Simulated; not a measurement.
Calculated with an electronic-structure code (gas phase, PBE0-D4/def2-TZVP geometries, no zero-point term in ΔE). CCSD(T)/CBS adds triple-zeta CCSD(T) − MP2 to the extrapolated MP2 energy (def2 sets, frozen cores). Functionals use def2-TZVPP. B3LYP here is the variant with VWN-RPA as its local correlation; programs differ in this. HSE06 is defined as in plane-wave codes. For Mg outer-core shells are correlated without core-valence functions, which leaves a few kJ/mol of doubt a bond. One conformer a species, not always the lowest. Close contacts that the SMILES don't draw, and that count in the energies: Cl···B 2.18 Å in `B[SiH](N)Cl`.

`[MgH][Cl]` + `B[SiH](N)Cl` → `[Cl][Mg][Cl]` + `B[SiH2]N`  (redistribution)

```json
{"level": "LDA (SPW92)", "ΔE (kJ/mol)": "-30.7", "difference from CCSD(T)/CBS": "56.1"}
{"level": "revPBE-D4", "ΔE (kJ/mol)": "-54.2", "difference from CCSD(T)/CBS": "32.6"}
{"level": "BLYP-D4", "ΔE (kJ/mol)": "-68.0", "difference from CCSD(T)/CBS": "18.8"}
{"level": "r2SCAN-D4", "ΔE (kJ/mol)": "-71.8", "difference from CCSD(T)/CBS": "15.0"}
{"level": "B97M-V", "ΔE (kJ/mol)": "-60.1", "difference from CCSD(T)/CBS": "26.7"}
{"level": "PBE0-D4", "ΔE (kJ/mol)": "-67.0", "difference from CCSD(T)/CBS": "19.8"}
{"level": "B3LYP-D4", "ΔE (kJ/mol)": "-78.5", "difference from CCSD(T)/CBS": "8.3"}
{"level": "r2SCANh-D4", "ΔE (kJ/mol)": "-74.6", "difference from CCSD(T)/CBS": "12.2"}
{"level": "r2SCAN0-D4", "ΔE (kJ/mol)": "-78.6", "difference from CCSD(T)/CBS": "8.2"}
{"level": "HSE06-D4", "ΔE (kJ/mol)": "-66.9", "difference from CCSD(T)/CBS": "19.9"}
{"level": "BHLYP-D4", "ΔE (kJ/mol)": "-95.0", "difference from CCSD(T)/CBS": "-8.2"}
{"level": "ωB97X-V", "ΔE (kJ/mol)": "-82.2", "difference from CCSD(T)/CBS": "4.6"}
{"level": "ωB97M-V", "ΔE (kJ/mol)": "-71.6", "difference from CCSD(T)/CBS": "15.2"}
{"level": "B2PLYP", "ΔE (kJ/mol)": "-85.2", "difference from CCSD(T)/CBS": "1.6"}
{"level": "PBE-QIDH", "ΔE (kJ/mol)": "-79.0", "difference from CCSD(T)/CBS": "7.8"}
{"level": "PBE", "ΔE (kJ/mol)": "-56.9", "difference from CCSD(T)/CBS": "29.9"}
{"level": "revPBE", "ΔE (kJ/mol)": "-66.9", "difference from CCSD(T)/CBS": "19.9"}
{"level": "BLYP", "ΔE (kJ/mol)": "-78.2", "difference from CCSD(T)/CBS": "8.6"}
{"level": "r2SCAN", "ΔE (kJ/mol)": "-72.8", "difference from CCSD(T)/CBS": "14.0"}
{"level": "PBE0", "ΔE (kJ/mol)": "-70.8", "difference from CCSD(T)/CBS": "16.0"}
{"level": "B3LYP", "ΔE (kJ/mol)": "-86.1", "difference from CCSD(T)/CBS": "0.7"}
{"level": "r2SCANh", "ΔE (kJ/mol)": "-75.7", "difference from CCSD(T)/CBS": "11.1"}
{"level": "r2SCAN0", "ΔE (kJ/mol)": "-79.7", "difference from CCSD(T)/CBS": "7.1"}
{"level": "HSE06", "ΔE (kJ/mol)": "-70.5", "difference from CCSD(T)/CBS": "16.3"}
{"level": "BHLYP", "ΔE (kJ/mol)": "-101.1", "difference from CCSD(T)/CBS": "-14.3"}
{"level": "CAM-B3LYP", "ΔE (kJ/mol)": "-86.7", "difference from CCSD(T)/CBS": "0.1"}
{"level": "LC-ωPBE", "ΔE (kJ/mol)": "-80.8", "difference from CCSD(T)/CBS": "6.0"}
{"level": "RPA@PBE/def2-TZVPP", "ΔE (kJ/mol)": "-78.0", "difference from CCSD(T)/CBS": "8.8"}
{"level": "HF/def2-SVP", "ΔE (kJ/mol)": "-140.2", "difference from CCSD(T)/CBS": "-53.4"}
{"level": "MP2/def2-SVP", "ΔE (kJ/mol)": "-94.3", "difference from CCSD(T)/CBS": "-7.5"}
{"level": "CCSD/def2-SVP", "ΔE (kJ/mol)": "-102.0", "difference from CCSD(T)/CBS": "-15.2"}
{"level": "HF/def2-TZVPP", "ΔE (kJ/mol)": "-135.7", "difference from CCSD(T)/CBS": "-48.9"}
{"level": "MP2/def2-TZVPP", "ΔE (kJ/mol)": "-79.1", "difference from CCSD(T)/CBS": "7.7"}
{"level": "SCS-MP2/def2-TZVPP", "ΔE (kJ/mol)": "-89.2", "difference from CCSD(T)/CBS": "-2.4"}
{"level": "CCSD(T)/def2-TZVPP", "ΔE (kJ/mol)": "-82.8", "difference from CCSD(T)/CBS": "4.0"}
{"level": "HF/def2-QZVPP", "ΔE (kJ/mol)": "-137.8", "difference from CCSD(T)/CBS": "-51.0"}
{"level": "MP2/def2-QZVPP", "ΔE (kJ/mol)": "-82.2", "difference from CCSD(T)/CBS": "4.6"}
{"level": "SCS-MP2/def2-QZVPP", "ΔE (kJ/mol)": "-92.7", "difference from CCSD(T)/CBS": "-5.9"}
{"level": "HF/CBS(def2)", "ΔE (kJ/mol)": "-138.1", "difference from CCSD(T)/CBS": "-51.3"}
{"level": "CCSD/CBS(def2)", "ΔE (kJ/mol)": "-96.9", "difference from CCSD(T)/CBS": "-10.1"}
{"level": "CCSD(T)/CBS", "ΔE (kJ/mol)": "-86.8", "difference from CCSD(T)/CBS": "0"}
```

Largest T1 diagnostic among the species: 0.012.

From PBE to PBE0 (25 % exact exchange), in def2-TZVPP and without D4, ΔE moves by −14.0 kJ/mol. Leaving LDA and LC-ωPBE aside and taking each functional with its dispersion term where it has one, the values, not all of them listed here, spread over 42.8 kJ/mol, from BHLYP-D4 to PBE-D4. LDA lies +26.1 kJ/mol from PBE without D4.

CCSD(T)/CBS has its own doubt, a few kJ/mol and more with outer-core shells, so smaller differences from it don't rank the levels.

Wall-clock times of runs on species here (3 to 9 atoms): HSE06-D4/def2-TZVPP single point (2 runs), 0.5 to 1 s each; BLYP-D4/def2-TZVPP single point (4 runs), 0.4 to 1.9 s each; LC-wPBE/def2-TZVPP single point (2 runs), 2.3 s each; r2SCANh-D4/def2-TZVPP single point (4 runs), 0.85 to 4.2 s each; CCSD(T)/def2-QZVPP single point (2 runs), 6 to 11 s each; PBE0-D4/def2-TZVP vibrational analysis (4 runs), 3.8 to 88 s each. They ran on 2 threads of AMD EPYC 9B14 or Arm Neoverse V1 (where recorded). Some hosts were shared, and the program was a development build.
